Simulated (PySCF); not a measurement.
# Core levels of `[H]/N=[CH]/[GeH3]`, CH5GeN

Numbering as in the mapped SMILES `[H]/[N:1]=[CH:2]/[GeH3:3]` (H(Xn): hydrogen on atom n).

Level of theory for the core levels: PBE0/pcJ-1 (dyall-v2z on Ge), gas phase, Gaussian nuclear model, PBE0-D3(BJ)/def2-SVP geometry (PySCF integrals, density fitting).

Spinor energies are not binding energies: they lack relaxation and carry the functional's self-interaction error, while the splittings of deep shells compare well with spectra.

Task: List the spinor energies −ε of Ge3 between 25 eV and 9 keV with their spin–orbit splittings (2c X2C, spin–orbit coupling included (SNSO)).

Result: 
| shell | −ε (eV) | splitting (eV) |
| --- | --- | --- |
| 2s | 1390.8 |  |
| 2p1/2 | 1235.5 | 31.76 |
| 2p3/2 | 1203.8 |  |
| 3s | 176.27 |  |
| 3p1/2 | 124.67 | 4.34 |
| 3p3/2 | 120.32 |  |
| 3d3/2 | 32.89 | 0.59 |
| 3d5/2 | 32.30 |  |

Task: What binding energies does ΔSCF with one localised hole give?

Result: 
```json
{"atom": "Ge3", "line": "2p3/2", "binding energy (eV)": "1220.72", "−ε less binding energy (eV)": "-16.97", "partner line (eV)": "2p1/2 1252.48"}
```

−ε falls short of the binding energy where the functional's self-interaction lifts the orbital by more than relaxation lowers the ion. The partner line adds the orbital splitting. Absolute values are off by a few eV, shifts between compounds are better.

The PySCF run behind this (8 atoms in its input) took 27 s of wall time on one thread of Arm Neoverse V1, with a peak memory of 0.88 GiB. The host was shared, so the time is rough.
